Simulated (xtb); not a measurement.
A run for xtb: GFN2-xTB on BFH2 (SMILES BF), a point of a bond scan (R = 1.189 Å).

```
$ xtb mol.xyz --gfn 2 --sp --chrg 0 --uhf 0
4

B     -0.09665943    -0.34946881    -0.56788092
H     -1.20053317    -0.38394530    -1.01906350
H      0.84753501    -0.89230724    -1.05482534
F      0.07396359     0.26741278     0.43454125
```

The head of its log:

```
[...]
           -------------------------------------------------
          |                Calculation Setup                |
           -------------------------------------------------



           -------------------------------------------------
          |                 G F N 2 - x T B                 |
           -------------------------------------------------

        Reference                      10.1021/acs.jctc.8b01176
      * Hamiltonian:
        H0-scaling (s, p, d)           1.850000    2.230000    2.230000
        zeta-weighting                 0.500000
      * Dispersion:
        s8                             2.700000
        a1                             0.520000
        a2                             5.000000
        s9                             5.000000
      * Repulsion:
        kExp                           1.500000    1.000000
        rExp                           1.000000
      * Coulomb:
        alpha                          2.000000
        third order                    shell-resolved
        anisotropic                    true
        a3                             3.000000
        a5                             4.000000
        cn-shift                       1.200000
        cn-exp                         4.000000
        max-rad                        5.000000


          ...................................................
          :                      SETUP                      :
          :.................................................:
          :  # basis functions                  10          :
          :  # atomic orbitals                  10          :
          :  # shells                            6          :
          :  # electrons                        12          :
          :  max. iterations                   250          :
          :  Hamiltonian                  GFN2-xTB          :
          :  restarted?                      false          :
          :  GBSA solvation                  false          :
          :  PC potential                    false          :
          :  electronic temp.          300.0000000     K    :
          :  accuracy                    1.0000000          :
          :  -> integral cutoff          0.2500000E+02      :
          :  -> integral neglect         0.1000000E-07      :
          :  -> SCF convergence          0.1000000E-05 Eh   :
          :  -> wf. convergence          0.1000000E-03 e    :
          :  Broyden damping             0.4000000          :
          :  net charge                          0          :
          :  unpaired electrons                  0          :
          ...................................................

 iter      E             dE          RMSdq      gap      omega  full diag
   1     -6.9868248 -0.698682E+01  0.120E+01    6.69       0.0  T
   2     -7.0677761 -0.809513E-01  0.788E+00    5.05       1.0  T
```

Q: Predict the final total energy.

A: -7.0104 hartree.
